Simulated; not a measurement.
Reaction (ligand exchange at a Ga–N bond): `CC(C)(C)[NH][Ga]([Cl])[Cl]` + CH₃NH₂ → `C[NH][Ga]([Cl])[Cl]` + tert-butylamine

Isolated molecules relaxed with PBE0-D4/def2-TZVP; ΔE leaves out vibrations. CCSD(T)/CBS is the MP2 limit (def2-TZVPP, def2-QZVPP) plus CCSD(T) − MP2 in def2-TZVPP, frozen cores. Functionals use def2-TZVPP. For Ga outer-core shells are correlated without core-valence functions, which leaves a few kJ/mol of doubt a bond. Scalar relativity is left out up to krypton. One conformer a species, not always the lowest.

`CC(C)(C)[NH][Ga]([Cl])[Cl]`:

Z-matrix (Å, degrees):
```
C
C 1 1.519
H 1 1.092 2 110.0
H 1 1.093 2 111.3 3 -119.6
H 1 1.093 2 111.3 3 119.6
C 2 1.528 1 109.6 3 -60.2
C 2 1.528 1 109.6 3 60.3
N 2 1.460 1 109.9 3 -179.9
H 6 1.092 2 110.4 1 -59.2
H 6 1.094 2 110.7 1 -178.9
H 6 1.093 2 111.0 1 61.3
H 7 1.092 2 110.4 1 59.1
H 7 1.093 2 111.0 1 -61.3
H 7 1.094 2 110.7 1 178.9
Ga 8 1.794 2 134.3 1 -0.6
H 8 1.011 2 112.5 1 179.7
Cl 15 2.125 8 128.3 2 0.1
Cl 15 2.135 8 115.6 2 -180.0
```

CH₃NH₂:

Z-matrix (Å, degrees):
```
C
N 1 1.453
H 1 1.092 2 109.4
H 1 1.100 2 115.4 3 -121.6
H 1 1.092 2 109.4 3 116.8
H 2 1.012 1 110.6 3 62.6
H 2 1.012 1 110.6 3 -179.3
```

`C[NH][Ga]([Cl])[Cl]`:

```xyz
9

C    -0.693   -0.761   -0.868
N    -0.341    0.472   -0.200
Ga    0.913    0.692    1.062
Cl    2.065   -0.971    1.719
Cl    1.271    2.604    1.918
H    -0.536   -0.697   -1.951
H    -1.737   -1.038   -0.691
H    -0.070   -1.576   -0.496
H    -0.871    1.276   -0.493
```

`CC(C)(C)N`:

Z-matrix (Å, degrees):
```
C
C 1 1.523
H 1 1.092 2 111.0
H 1 1.092 2 110.3 3 -120.7
H 1 1.094 2 110.8 3 119.7
C 2 1.523 1 110.0 3 61.6
C 2 1.530 1 109.8 3 -59.2
N 2 1.464 1 107.4 3 178.2
H 6 1.092 2 110.3 1 59.1
H 6 1.094 2 110.8 1 178.8
H 6 1.092 2 111.0 1 -61.6
H 7 1.094 2 110.6 1 -179.3
H 7 1.094 2 111.7 1 60.5
H 7 1.094 2 110.6 1 -59.7
H 8 1.014 2 110.0 1 179.4
H 8 1.014 2 110.0 1 62.3
```

Question: Is it downhill or uphill in electronic energy at CCSD(T)/CBS, and by how much? (An estimate is asked.)

Answer: Computed: Nearly level: ΔE = -0.8 kJ/mol.

Question: What do these levels give: revPBE-D4, BLYP, r2SCAN0, RPA@PBE/def2-TZVPP, CCSD/def2-SVP, HF/CBS(def2)? (Estimate.)

Answer: Computed: revPBE-D4 -0.2, BLYP -9.5, r2SCAN0 -5.1, RPA@PBE/def2-TZVPP 1.1, CCSD/def2-SVP -3.3, HF/CBS(def2) -10.7 kJ/mol.

Largest T1 diagnostic among the species: 0.012.

In def2-TZVPP, CCSD(T) changes the Hartree–Fock value by +10.5 kJ/mol (the triples alone add +1.9 kJ/mol) and MP2 changes it by +11.9 kJ/mol. The D4 term adds +8.5 kJ/mol with B3LYP and +5.2 kJ/mol with PBE0; it sums over pairs of atoms, weighted by their polarisabilities, and B3LYP, whose exchange is more repulsive, gets the larger term.

B3LYP here is the variant with VWN-RPA as its local correlation; programs differ in this.

Wall times of runs on species here (7 to 18 atoms): revPBE-D4/def2-TZVPP single point (4 runs), 0.85 to 3.8 s each on 2 to 4 threads, plus one NVIDIA H100 GPU for one of the runs; PBE-D4/def2-TZVPP single point (4 runs), 1.1 to 4.4 s each on 2 to 4 threads, plus one NVIDIA H100 GPU for one of the runs; CCSD(T)/def2-SVP single point (4 runs), 0.6 to 10 s each on 2 to 4 threads, plus one NVIDIA H100 GPU for one of the runs; MP2/def2-QZVPP single point (4 runs), 4.9 to 42 s each on 2 to 4 threads, plus one NVIDIA H100 GPU for one of the runs; CCSD(T)/def2-TZVPP single point (4 runs), 7 s to 10 min each on 2 to 4 threads, plus one NVIDIA H100 GPU for one of the runs; PBE0-D4/def2-TZVP vibrational analysis (3 runs), 25 s to 5.1 min each on 2 to 4 threads. They ran on AMD EPYC 7R13 or Arm Neoverse V2 (where recorded). Some hosts and some GPUs were shared with other jobs. The program was a development build.
